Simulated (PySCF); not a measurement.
PySCF job for CH8FNOSi2, SMILES C[SiH2]O[Si@@H](N)F, r2SCAN/def2-TZVP. Geometry optimised at PBE-D3(BJ)/def2-SVP. The structure was generated by enumeration; whether it is a known compound was not checked. Other conformers were not sampled.

```python
import numpy as np
from pyscf import gto, scf, dft, lo
from pyscf.data import radii
from pyscf.prop.polarizability import rks as pol

mol = gto.M(
    atom='''
    C    -2.15861063    0.54983391   -0.51208774
    Si   -1.49332291   -0.94776364    0.40429799
    O     0.11195187   -0.69046063    0.88408116
    Si    1.33897991    0.16776164    0.17668681
    N     1.35074493   -0.17924402   -1.51658138
    F     1.06764925    1.77986852    0.26802231
    H    -2.04937675    1.46354871    0.10604202
    H    -3.22987409    0.42162581   -0.76933258
    H    -1.58152936    0.69833536   -1.44693313
    H    -1.54408613   -2.17290097   -0.47169705
    H    -2.27420869   -1.22244210    1.65794937
    H     2.56831645   -0.09688835    0.98003818
    H     1.85300159    0.44065652   -2.15671661
    H     1.41055014   -1.15133382   -1.82939107
    ''',
    basis='def2-TZVP',
    charge=0,
    spin=0,
    max_memory=1600,
    verbose=4,
)
mf = dft.RKS(mol, xc='r2scan').density_fit(auxbasis='def2-universal-jkfit')
mf.grids.level = 4
mf.conv_tol = 1e-10
mf.max_cycle = 100
mf.kernel()
mf.analyze()

# [left out here: the lines that compute and print the populations, bond orders and multipoles]
```

It prints:

```
PySCF version 2.14.0

[INPUT] verbose = 4
[INPUT] num. atoms = 14
[INPUT] num. electrons = 66
[INPUT] charge = 0
[INPUT] spin (= nelec alpha-beta = 2S) = 0
[INPUT] symmetry False subgroup None
[INPUT] Mole.unit = angstrom
[INPUT] Symbol           X                Y                Z      unit          X                Y                Z       unit  Magmom
[INPUT]  1 C     -2.158610630000   0.549833910000  -0.512087740000 AA   -4.079182900275   1.039035503899  -0.967705580347 Bohr   0.0
[INPUT]  2 Si    -1.493322910000  -0.947763640000   0.404297990000 AA   -2.821971315439  -1.791013710421   0.764012473812 Bohr   0.0
[INPUT]  3 O      0.111951870000  -0.690460630000   0.884081160000 AA    0.211558373433  -1.304781490495   1.670671264288 Bohr   0.0
[INPUT]  4 Si     1.338979910000   0.167761640000   0.176686810000 AA    2.530305316195   0.317023553808   0.333889680723 Bohr   0.0
[INPUT]  5 N      1.350744930000  -0.179244020000  -1.516581380000 AA    2.552537981845  -0.338722107266  -2.865923453815 Bohr   0.0
[INPUT]  6 F      1.067649250000   1.779868520000   0.268022310000 AA    2.017564679597   3.363464040535   0.506488761173 Bohr   0.0
[INPUT]  7 H     -2.049376750000   1.463548710000   0.106042020000 AA   -3.872760783551   2.765706231860   0.200390375496 Bohr   0.0
[INPUT]  8 H     -3.229874090000   0.421625810000  -0.769332580000 AA   -6.103577446929   0.796757307948  -1.453827874905 Bohr   0.0
[INPUT]  9 H     -1.581529360000   0.698335360000  -1.446933130000 AA   -2.988657348359   1.319662573500  -2.734307336260 Bohr   0.0
[INPUT] 10 H     -1.544086130000  -2.172900970000  -0.471697050000 AA   -2.917899898440  -4.106187729102  -0.891378238265 Bohr   0.0
[INPUT] 11 H     -2.274208690000  -1.222442100000   1.657949370000 AA   -4.297631574206  -2.310080772138   3.133070237695 Bohr   0.0
[INPUT] 12 H      2.568316450000  -0.096888350000   0.980038180000 AA    4.853414691715  -0.183092446161   1.852003751817 Bohr   0.0
[INPUT] 13 H      1.853001590000   0.440656520000  -2.156716610000 AA    3.501665513484   0.832720137804  -4.075603721200 Bohr   0.0
[INPUT] 14 H      1.410550140000  -1.151333820000  -1.829391070000 AA    2.665553449567  -2.175705597749  -3.457048097025 Bohr   0.0

nuclear repulsion = 401.742476046172
number of shells = 102
number of NR pGTOs = 374
number of NR cGTOs = 246
basis = def2-TZVP
ecp = {}


[settings echo left out]
init E= -851.956060575194
  HOMO = -0.325916247422539  LUMO = -0.0501223385834238  gap/eV = 7.50473
cycle= 1 E= -851.675610308048  delta_E= 0.28  |g|=  1.1  |ddm|= 2.81
  HOMO = -0.127485562729338  LUMO = 0.0362662820845216  gap/eV = 4.45591
cycle= 2 E= -851.120142956344  delta_E= 0.555  |g|= 2.01  |ddm|= 1.75
  HOMO = -0.242655829345184  LUMO = 0.00146255639687862  gap/eV = 6.64280
cycle= 3 E= -851.875996587141  delta_E= -0.756  |g|= 0.243  |ddm|= 1.31
  HOMO = -0.260136040692705  LUMO = 0.00456628749181792  gap/eV = 7.20292
cycle= 4 E= -851.886377866155  delta_E= -0.0104  |g|= 0.108  |ddm|= 0.186
  HOMO = -0.251050601488606  LUMO = 0.00454432401275832  gap/eV = 6.95509
cycle= 5 E= -851.888546736561  delta_E= -0.00217  |g|= 0.026  |ddm|= 0.0678
  HOMO = -0.252643161019949  LUMO = 0.00455273126870348  gap/eV = 6.99866
cycle= 6 E= -851.888661299518  delta_E= -0.000115  |g|= 0.00872  |ddm|= 0.0186
  HOMO = -0.252891869746261  LUMO = 0.00446485076462241  gap/eV = 7.00303
cycle= 7 E= -851.888677085135  delta_E= -1.58e-05  |g|= 0.00208  |ddm|= 0.00626
  HOMO = -0.252640974796814  LUMO = 0.00454188950721091  gap/eV = 6.99830
cycle= 8 E= -851.888677828922  delta_E= -7.44e-07  |g|= 0.000907  |ddm|= 0.00178
  HOMO = -0.252752017011583  LUMO = 0.00450787164750387  gap/eV = 7.00040
cycle= 9 E= -851.888677983827  delta_E= -1.55e-07  |g|= 0.000245  |ddm|= 0.000626
  HOMO = -0.252736335593632  LUMO = 0.00450000401136113  gap/eV = 6.99976
cycle= 10 E= -851.888677996744  delta_E= -1.29e-08  |g|= 4.5e-05  |ddm|= 0.000181
  HOMO = -0.252740252826287  LUMO = 0.00450284103759913  gap/eV = 6.99994
cycle= 11 E= -851.888677997245  delta_E= -5.01e-10  |g|= 9.64e-06  |ddm|= 4.22e-05
  HOMO = -0.252739837996315  LUMO = 0.00450240947979108  gap/eV = 6.99992
cycle= 12 E= -851.888677997263  delta_E= -1.86e-11  |g|= 1.6e-06  |ddm|= 8.68e-06
  HOMO = -0.252739824094003  LUMO = 0.00450262699073976  gap/eV = 6.99992
Extra cycle  E= -851.888677997266  delta_E= -2.73e-12  |g|= 1.75e-06  |ddm|= 2.82e-06
converged SCF energy = -851.888677997266
**** SCF Summaries ****
Total Energy =                        -851.888677997266086
Nuclear Repulsion Energy =             401.742476046171930
One-electron Energy =                -1977.421970836467835
Two-electron Energy =                  723.790816793029876
Two-electron Coulomb Energy =          800.017344502564583
DFT Exchange-Correlation Energy =      -76.226527709534722
HOMO-LUMO gap [eV] =                     6.999923637197916
**** MO energy ****
MO #1   energy= -65.8769458347847  occ= 2
MO #2   energy= -65.838105377778   occ= 2
[...]
pop of  2 O 3dxy          0.00117
pop of  2 O 3dyz          0.00213
pop of  2 O 3dz^2         0.00200
pop of  2 O 3dxz          0.00222
pop of  2 O 3dx2-y2       0.00144
pop of  2 O 4dxy          0.00018
pop of  2 O 4dyz          0.00033
pop of  2 O 4dz^2         0.00031
pop of  2 O 4dxz          0.00031
pop of  2 O 4dx2-y2       0.00026
pop of  2 O 4f-3          0.00033
pop of  2 O 4f-2          0.00016
pop of  2 O 4f-1          0.00004
pop of  2 O 4f+0          0.00014
pop of  2 O 4f+1          0.00013
pop of  2 O 4f+2          0.00015
pop of  2 O 4f+3          0.00033
pop of  3 Si 1s           1.99998
pop of  3 Si 2s           1.99975
pop of  3 Si 3s           0.85869
pop of  3 Si 4s           0.00606
pop of  3 Si 5s           0.00035
pop of  3 Si 2px          1.99991
pop of  3 Si 2py          1.99991
pop of  3 Si 2pz          1.99991
pop of  3 Si 3px          0.67987
pop of  3 Si 3py          0.41209
pop of  3 Si 3pz          0.59357
pop of  3 Si 4px          0.00913
pop of  3 Si 4py          0.01189
pop of  3 Si 4pz          0.01058
pop of  3 Si 5px          0.00116
pop of  3 Si 5py          0.00222
pop of  3 Si 5pz          0.00176
pop of  3 Si 6px          0.00011
pop of  3 Si 6py          0.00014
pop of  3 Si 6pz          0.00016
pop of  3 Si 3dxy         0.01443
pop of  3 Si 3dyz         0.01132
pop of  3 Si 3dz^2        0.01125
pop of  3 Si 3dxz         0.02035
pop of  3 Si 3dx2-y2      0.01362
pop of  3 Si 4dxy         0.00207
pop of  3 Si 4dyz         0.00261
pop of  3 Si 4dz^2        0.00326
pop of  3 Si 4dxz         0.00313
pop of  3 Si 4dx2-y2      0.00437
pop of  3 Si 4f-3         0.00071
pop of  3 Si 4f-2         0.00023
pop of  3 Si 4f-1         0.00048
pop of  3 Si 4f+0         0.00079
pop of  3 Si 4f+1         0.00093
pop of  3 Si 4f+2         0.00083
pop of  3 Si 4f+3         0.00118
pop of  4 N 1s            1.99993
pop of  4 N 2s            1.36063
pop of  4 N 3s            0.00245
pop of  4 N 4s            0.00208
pop of  4 N 5s            0.00015
pop of  4 N 2px           1.71287
pop of  4 N 2py           1.26121
pop of  4 N 2pz           1.37807
pop of  4 N 3px           0.02237
pop of  4 N 3py           0.00244
pop of  4 N 3pz           0.00330
pop of  4 N 4px           0.00063
pop of  4 N 4py           0.00079
pop of  4 N 4pz           0.00186
pop of  4 N 3dxy          0.00120
pop of  4 N 3dyz          0.00052
pop of  4 N 3dz^2         0.00238
pop of  4 N 3dxz          0.00146
pop of  4 N 3dx2-y2       0.00189
pop of  4 N 4dxy          0.00008
pop of  4 N 4dyz          0.00032
pop of  4 N 4dz^2         0.00035
pop of  4 N 4dxz          0.00023
pop of  4 N 4dx2-y2       0.00013
pop of  4 N 4f-3          0.00036
pop of  4 N 4f-2          0.00019
pop of  4 N 4f-1          0.00026
pop of  4 N 4f+0          0.00059
pop of  4 N 4f+1          0.00024
pop of  4 N 4f+2          0.00021
pop of  4 N 4f+3          0.00021
pop of  5 F 1s            1.99996
pop of  5 F 2s            1.85450
pop of  5 F 3s            0.00230
pop of  5 F 4s            0.00046
pop of  5 F 5s            0.00006
pop of  5 F 2px           1.92124
pop of  5 F 2py           1.79087
pop of  5 F 2pz           1.92787
pop of  5 F 3px           0.00245
pop of  5 F 3py           0.00046
pop of  5 F 3pz           0.00201
pop of  5 F 4px           0.00031
pop of  5 F 4py           0.00149
pop of  5 F 4pz           0.00030
pop of  5 F 3dxy          0.00192
pop of  5 F 3dyz          0.00170
pop of  5 F 3dz^2         0.00112
pop of  5 F 3dxz          0.00011
pop of  5 F 3dx2-y2       0.00305
pop of  5 F 4dxy          0.00034
pop of  5 F 4dyz          0.00028
pop of  5 F 4dz^2         0.00022
pop of  5 F 4dxz          0.00003
pop of  5 F 4dx2-y2       0.00057
pop of  5 F 4f-3          0.00009
pop of  5 F 4f-2          0.00001
pop of  5 F 4f-1          0.00006
pop of  5 F 4f+0          0.00002
pop of  5 F 4f+1          0.00001
pop of  5 F 4f+2          0.00003
pop of  5 F 4f+3          0.00006
pop of  6 H 1s            0.85608
pop of  6 H 2s            0.00391
pop of  6 H 3s            0.00216
pop of  6 H 2px           0.00008
pop of  6 H 2py           0.00050
pop of  6 H 2pz           0.00023
pop of  7 H 1s            0.85914
pop of  7 H 2s            0.00360
pop of  7 H 3s            0.00200
pop of  7 H 2px           0.00056
pop of  7 H 2py           0.00015
pop of  7 H 2pz           0.00012
pop of  8 H 1s            0.85371
pop of  8 H 2s            0.00432
pop of  8 H 3s            0.00223
pop of  8 H 2px           0.00025
pop of  8 H 2py           0.00014
pop of  8 H 2pz           0.00046
pop of  9 H 1s            1.12091
pop of  9 H 2s            0.00297
pop of  9 H 3s            0.00099
pop of  9 H 2px           0.00019
pop of  9 H 2py           0.00265
pop of  9 H 2pz           0.00140
pop of  10 H 1s           1.10825
pop of  10 H 2s           0.00341
pop of  10 H 3s           0.00078
pop of  10 H 2px          0.00107
pop of  10 H 2py          0.00016
pop of  10 H 2pz          0.00301
pop of  11 H 1s           1.12968
pop of  11 H 2s           0.00458
pop of  11 H 3s           0.00186
pop of  11 H 2px          0.00380
pop of  11 H 2py          0.00045
pop of  11 H 2pz          0.00182
pop of  12 H 1s           0.74047
pop of  12 H 2s           0.00533
pop of  12 H 3s           0.00360
pop of  12 H 2px          0.00157
pop of  12 H 2py          0.00039
pop of  12 H 2pz          0.00056
pop of  13 H 1s           0.74233
pop of  13 H 2s           0.00499
pop of  13 H 3s           0.00358
pop of  13 H 2px          0.00155
pop of  13 H 2py          0.00061
pop of  13 H 2pz          0.00042
 [note: PySCF takes these on meta-Lowdin orbitals]
 ** Mulliken atomic charges  **
charge of    0C =     -0.61840
charge of    1Si =      0.88064
charge of    2O =     -0.82713
charge of    3Si =      1.32121
charge of    4N =     -0.75940
charge of    5F =     -0.51389
charge of    6H =      0.13705
charge of    7H =      0.13444
charge of    8H =      0.13888
charge of    9H =     -0.12911
charge of   10H =     -0.11668
charge of   11H =     -0.14219
charge of   12H =      0.24808
charge of   13H =      0.24652
Dipole moment(X, Y, Z, Debye):  0.45612, -0.84348, -2.05682
Mulliken charges [-0.484   0.4377 -0.4497  0.7496 -0.6409 -0.3443  0.139   0.1292  0.1409
 -0.0611 -0.0505 -0.0602  0.2472  0.2471] spin [0. 0. 0. 0. 0. 0. 0. 0. 0. 0. 0. 0. 0. 0.]
lowdin charges [-0.4712  0.2035 -0.0203 -0.0265 -0.2609 -0.0212  0.1356  0.1317  0.1353
 -0.047  -0.0421 -0.0502  0.1663  0.1668] spin [0. 0. 0. 0. 0. 0. 0. 0. 0. 0. 0. 0. 0. 0.]
meta_lowdin charges [-0.6184  0.8806 -0.8271  1.3212 -0.7594 -0.5139  0.137   0.1344  0.1389
 -0.1291 -0.1167 -0.1422  0.2481  0.2465] spin [0. 0. 0. 0. 0. 0. 0. 0. 0. 0. 0. 0. 0. 0.]
IAO charges [-0.7554  1.0236 -0.8804  1.4793 -0.8867 -0.5455  0.1651  0.1624  0.1668
 -0.1615 -0.1475 -0.1801  0.281   0.2792] spin [0. 0. 0. 0. 0. 0. 0. 0. 0. 0. 0. 0. 0. 0.]
bond order C1-Si2: Mayer 0.998, Wiberg (Lowdin) 1.251
bond order Si2-O3: Mayer 1.057, Wiberg (Lowdin) 1.462
bond order Si2-Si4: Mayer 0.070, Wiberg (Lowdin) 0.198
bond order O3-Si4: Mayer 1.181, Wiberg (Lowdin) 1.579
bond order Si4-N5: Mayer 1.148, Wiberg (Lowdin) 1.523
bond order Si4-F6: Mayer 1.065, Wiberg (Lowdin) 1.651
bond order C1-H7: Mayer 0.943, Wiberg (Lowdin) 0.898
bond order C1-H8: Mayer 0.944, Wiberg (Lowdin) 0.900
bond order C1-H9: Mayer 0.941, Wiberg (Lowdin) 0.894
bond order Si2-H10: Mayer 0.939, Wiberg (Lowdin) 0.928
bond order Si2-H11: Mayer 0.949, Wiberg (Lowdin) 0.932
bond order Si4-H12: Mayer 0.940, Wiberg (Lowdin) 0.914
bond order N5-H13: Mayer 0.911, Wiberg (Lowdin) 0.950
bond order N5-H14: Mayer 0.910, Wiberg (Lowdin) 0.950
dipole / D [ 0.4561 -0.8435 -2.0568] traceless quadrupole (Buckingham) / D A [[ 4.5499 -3.0009 -5.2   ]
 [-3.0009 -5.5277  1.6222]
 [-5.2     1.6222  0.9778]]
ESP charges [-0.7702  0.7075 -0.4812  0.8184 -0.9857 -0.2775  0.2154  0.1903  0.2108
 -0.1383 -0.1366 -0.1273  0.3902  0.3843]
Isotropic polarizability 71.3532673388
Polarizability anisotropy 8.17341123042
```

The calculation finished and met its thresholds.
